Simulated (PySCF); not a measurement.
A geometry optimisation on [OsCp(CO)2(C2H2)]+, `[O+]#[C-]->[Os+2]12345(<-[C-]#[O+])(<-[CH]#[CH]->1)<-[cH]1[cH]->2[cH]->3[cH-]->4[cH]->51`.

Computed with PBE0-D3(BJ)/def2-SVP geometry optimisation, gas phase, def2 core potentials past Kr (PySCF 2.14.0). Start geometry: GFN2-xTB. The input is one job of a driver script: a line of settings, then coordinates in Å.

Input:
```
{"job": {"xc": "PBE0", "basis": "def2-SVP", "d3": "d3bj", "grid": 1, "maxiter": 30, "shake": 0.03, "kind": "geom"}, "charge": 1, "multiplicity": 1}
Os     0.145070     0.140110    -0.495790
C      0.353300    -1.043960     1.430380
C     -1.013660    -0.473340     1.437910
C     -0.736190     0.935500     1.483540
C      0.553430     1.234370     1.373450
C      1.285210     0.034680     1.443850
H      0.626870    -2.083750     1.569960
H     -1.815670    -1.013230     1.600400
H     -1.640350     1.653920     1.708560
H      0.975540     2.229220     1.598870
H      2.339610    -0.076360     1.597580
C      1.619430     0.496640    -1.597770
O      2.454820     0.692840    -2.260730
C     -0.854980     1.536430    -1.537850
O     -1.370440     2.301990    -2.132450
C     -0.124830    -1.739550    -1.668280
C     -1.229910    -1.230640    -1.743140
H      0.648170    -2.457040    -1.793310
H     -2.278180    -1.144400    -1.930580
```

Output:
```
step   0  E = -587.11395062  max force = 0.163246
step   1  E = -587.16424461  max force = 0.021945
step   2  E = -587.16875140  max force = 0.011871
step   3  E = -587.17049533  max force = 0.010915
step   4  E = -587.17093494  max force = 0.005860
step   5  E = -587.17114139  max force = 0.002625
step   6  E = -587.17123295  max force = 0.002702
step   7  E = -587.17129725  max force = 0.002395
step   8  E = -587.17131934  max force = 0.000958
step   9  E = -587.17132957  max force = 0.000555
step  10  E = -587.17133499  max force = 0.001073
step  11  E = -587.17134183  max force = 0.000856
step  12  E = -587.17135110  max force = 0.001228
step  13  E = -587.17136576  max force = 0.001147
step  14  E = -587.17138496  max force = 0.001033
step  15  E = -587.17139969  max force = 0.000741
step  16  E = -587.17140657  max force = 0.000601
step  17  E = -587.17140885  max force = 0.000398
optimisation converged
```

Energies in Eh; «max force» is the largest Cartesian gradient component in Eh/bohr.

Q: Give the first gradient maximum in eV/Å.

A: With 1 Eh/bohr = 51.422 eV/Å, 8.394 eV/Å.

Q: How much energy does the optimisation release, in kcal/mol?

A: E(step 0) − E(last step) = 0.057458 Eh, which is 36.1 kcal/mol.

Main results: final energy -587.17141 Eh after 17 steps.

Q: Where do the atoms end?

A: 0.106 Å rms from the input after alignment:
```
atom  x, y, z in Å
Os1    0.0774    0.2241   -0.4265
C2     0.3215   -1.1874    1.3589
C3    -0.9889   -0.6082    1.4205
C4    -0.8413    0.7968    1.5631
C5     0.5600    1.1058    1.5633
C6     1.2708   -0.1363    1.4632
H7     0.5484   -2.2488    1.2639
H8    -1.9304   -1.1552    1.3775
H9    -1.6549    1.5171    1.6555
H10    1.0020    2.0913    1.7051
H11    2.3550   -0.2534    1.4653
C12    1.6300    0.5734   -1.4818
O13    2.5825    0.7756   -2.0685
C14   -0.7624    1.6641   -1.3583
O15   -1.2776    2.5421   -1.8643
C16   -0.0953   -1.5363   -1.7732
C17   -1.2352   -1.0229   -1.7163
H18    0.6609   -2.2407   -2.1015
H19   -2.2852   -0.9076   -1.9614
```

Q: Estimate the wall time. Hardware: Arm Neoverse N1, one thread (shared host). And the peak memory of the process?

A: About 18 min, with 1.4 GiB resident at the peak, the Python interpreter and its libraries included.
Labels such as C1 count atoms from 1, the log's own numbers from 0.
